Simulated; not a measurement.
Basis sets compared for GeH2Me(NHMe) (C₂H₉GeN). Total charge 0; singlet. Geometry PBE-D4/def2-SVP. The program on 2 threads of Intel Xeon Platinum 8259CL on a shared host; times are rough, and most runs start from earlier orbitals.

```xyz
13

C     2.144    0.722    0.230
C    -2.117   -0.345   -0.484
Ge    0.528   -0.314    0.631
N    -0.781    0.225   -0.572
H    -0.042    0.009    2.041
H     0.848   -1.849    0.575
H     2.943    0.490    0.961
H     1.920    1.806    0.275
H     2.521    0.478   -0.783
H    -0.438    0.237   -1.539
H    -2.204   -1.426   -0.764
H    -2.495   -0.253    0.557
H    -2.828    0.219   -1.127
```

Binding counts from free atoms (C triplet, Ge triplet, N quartet, H doublet) in the same basis, without a counterpoise term.

```csv
level,functions,energy (Eh),HOMO (eV),LUMO (eV),binding per atom (eV),wall time
PBE-D4/def2-SVP,119,-2212.5188,-4.91,0.44,3.60,1.6 s
PBE0-D4/def2-SVP,119,-2212.5998,-6.34,1.30,3.56,2.3 s
```

Q: Estimate the rows for PBE-D4/def2-TZVP (with forces), PBE0-D4/def2-TZVP.

A: 
| level | functions | energy (Eh) | HOMO (eV) | LUMO (eV) | binding per atom (eV) | wall time |
| --- | --- | --- | --- | --- | --- | --- |
| PBE-D4/def2-TZVP (with forces) | 195 | -2212.9362 | -5.13 | 0.04 | 3.59 | 3.8 s |
| PBE0-D4/def2-TZVP | 195 | -2213.0118 | -6.50 | 0.88 | 3.54 | 4.4 s |
